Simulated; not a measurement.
## Ligand exchange: CBrF3 + C2H5FMg → CF4 + C2H5BrMg

Species: CBrF3 (bromofluoroform) `FC(F)(F)Br`, singlet; C2H5FMg `C[CH2][Mg][F]`, singlet; CF4 (tetrafluoromethane) `FC(F)(F)F`, singlet; C2H5BrMg `C[CH2][Mg][Br]`, singlet. The partners trade Br for F: C–Br and Mg–F bonds give way to C–F and Mg–Br.

Shapes, held fixed at every level: PBE0-D4/def2-TZVP. Programs: an electronic-structure code. The zero-point and thermal change to 298 K, harmonic and unscaled (PBE0-D4/def2-TZVP), is +3.9 kJ/mol.

Task: Estimate ΔH(298 K) of this reaction.

Result: The highest level, CCSD(T)/def2-TZVPP, gives ΔH(298 K) = -79.8 kJ/mol; the levels span -126.9 to -77.1. The column of differences is taken from that level and isn't an error. No measured value is set beside it here. Relativity is left out for Br unless named. Correlated rows may include outer-core shells of Br, Mg, which these sets cover unevenly.

| level | kind | ΔH(298 K) (kJ/mol) | less CCSD(T)/def2-TZVPP |
| --- | --- | --- | --- |
| HF/def2-TZVPP | Hartree–Fock | -126.9 | -47.1 |
| r2SCAN-D4/def2-TZVPP | meta-GGA | -77.1 | +2.7 |
| PBE0-D4/def2-TZVPP | global hybrid | -80.6 | -0.8 |
| r2SCAN0-D4/def2-TZVPP | global hybrid | -91.1 | -11.3 |
| CCSD(T)/def2-SVP | coupled cluster or CI | -101.6 | -21.8 |
| CCSD/def2-SVP | coupled cluster or CI | -105.0 | -25.2 |
| CCSD/def2-TZVPP | coupled cluster or CI | -85.4 | -5.6 |
| CCSD(T)/def2-TZVPP | coupled cluster or CI | -79.8 | 0.0 |

Cost: 24 timed runs behind this (inputs of 5 to 9 atoms) took 1.4 s to 1.8 min of wall time each (median 3.6 s), on 2 to 4 threads of Arm Neoverse V2 or Intel Xeon Platinum 8175M (where recorded). For example: PBE0-D4/def2-TZVPP single point (4 runs), 1.4 to 2.6 s each; PBE0-D4/def2-TZVP vibrational analysis (4 runs), 22 s to 1.8 min each. Each time covers all that its run computed. Some hosts were shared, so the times are rough. The program was a development build.
